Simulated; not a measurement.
A set of 12 reactions (ligand exchange), with CCSD(T)/CBS values in kJ/mol:

```json
{"reaction": "`C1=C[O][Cu-][O+]=C1` + HBr → `[Cu][Br]` + `O=C/C=C\\O`", "ΔE": "-27.3"}
{"reaction": "`CC[SiH2]C=S` + `O[SiH3]` → `CC[SiH2]O[SiH3]` + `C=S`", "ΔE": "-107.9"}
{"reaction": "`C=[CH][Zn][SiH3]` + `CB(O)S` → `CB(S)O[SiH3]` + `C=[CH][ZnH]`", "ΔE": "-57.7"}
{"reaction": "`CB(C)N=C=O` + HCl → `CB(C)Cl` + `N=C=O`", "ΔE": "11.7"}
{"reaction": "`[CH3][In]([NH2])[SH]` + H–F → `[NH2][In]([F])[SH]` + CH₄", "ΔE": "-77.2"}
{"reaction": "`C[O][Ti]([NH2])([O]C)[O]C` + HCl → `C[O][Ti]([Cl])([O]C)[O]C` + NH₃", "ΔE": "-108.5"}
{"reaction": "`[GaH2][O][GeH3]` + `CCO` → `CC[O][GaH2]` + `[OH][GeH3]`", "ΔE": "16.3"}
{"reaction": "`CC(C)(C)[CH2][Sn]([F])([F])[F]` + `CNC` → `C[N](C)[Sn]([F])([F])[F]` + `CC(C)(C)C`", "ΔE": "10.3"}
{"reaction": "`CC(C)(C)[CH2][Sn]([F])([F])[F]` + CH₃NH₂ → `C[NH][Sn]([F])([F])[F]` + `CC(C)(C)C`", "ΔE": "11.6"}
{"reaction": "`Cl[SiH2][O][GeH3]` + `C=C[SiH](N)Cl` → `C=C[SiH](Cl)N[SiH2]Cl` + `[OH][GeH3]`", "ΔE": "56.2"}
{"reaction": "`C[Si](O)(O)Cl` + H–F → `C[Si](O)(F)Cl` + H₂O", "ΔE": "-41.9"}
{"reaction": "`[SiH3][InH][SeH]` + H–F → `[F][InH][SiH3]` + H₂Se", "ΔE": "49.8"}
```

Isolated molecules relaxed with PBE0-D4/def2-TZVP; ΔE leaves out vibrations. CCSD(T)/CBS is the MP2 limit (def2-TZVPP, def2-QZVPP) plus CCSD(T) − MP2 in def2-TZVPP, frozen cores. This one scheme is used for every species. DFT in def2-TZVPP. B3LYP here is the variant with VWN-RPA as its local correlation; programs differ in this. def2 core potentials past Kr. For Br, Ga, Ge, In, Se, Sn, Ti outer-core shells are correlated without core-valence functions, which leaves a few kJ/mol of doubt a bond. Scalar relativity is left out up to krypton. One conformer a species, not always the lowest.

**Question.** Give the mean, mean absolute and largest difference (level minus CCSD(T)/CBS, kJ/mol) for: r2SCAN-D4, PBE0-D4, B3LYP-D4, B2PLYP, PBE, r2SCAN, PBE0, B3LYP, HF/def2-TZVPP, MP2/def2-TZVPP, HF/def2-QZVPP, MP2/def2-QZVPP, HF/CBS(def2), MP2/CBS(def2). (An estimate is asked.)

**Answer.** Computed: 
```csv
level,mean,mean absolute,largest
r2SCAN-D4,-1.5,5.0,-14.5
PBE0-D4,1.4,4.3,13.5
B3LYP-D4,-2.1,3.7,-12.4
B2PLYP,-3.0,4.8,-12.0
PBE,0.6,6.6,24.2
r2SCAN,-1.8,5.5,-15.5
PBE0,0.2,4.5,17.3
B3LYP,-4.1,6.1,-18.0
HF/def2-TZVPP,-10.4,15.0,-31.6
MP2/def2-TZVPP,0.9,3.9,-8.4
HF/def2-QZVPP,-11.5,16.4,-33.3
MP2/def2-QZVPP,0.1,3.0,-8.6
HF/CBS(def2),-11.7,16.6,-33.6
MP2/CBS(def2),0.2,2.9,-8.6
```

The largest T1 diagnostic in the set is 0.025, for `C1=C[O][Cu-][O+]=C1` (customary mark 0.02).

CCSD(T)/CBS is a level of theory with its own doubt, and the functionals carry their triple-zeta basis error, so these figures describe this set and don't rank the functionals.

Wall-clock times of runs on species here (2 to 20 atoms): PBE0-D4/def2-TZVPP single point (42 runs), 0.15 to 15 s each on 2 to 4 threads, plus one NVIDIA H100 GPU for 7 of the runs; r2SCAN-D4/def2-TZVPP single point (42 runs), 0.45 to 18 s each on 2 to 4 threads, plus one NVIDIA H100 GPU for 7 of the runs; PBE0-D4/def2-TZVP relaxation (42 runs), 0.65 s to 5.7 min each on 2 to 4 threads, plus one NVIDIA H100 GPU for 7 of the runs; PBE0-D4/def2-TZVP vibrational analysis (35 runs), 0.8 s to 7.6 min each on 2 to 4 threads, plus one NVIDIA H100 GPU for one of the runs. They ran on various AMD EPYC, Arm Neoverse and Intel Xeon processors (where recorded). Some hosts and some GPUs were shared with other jobs. The program was a development build.
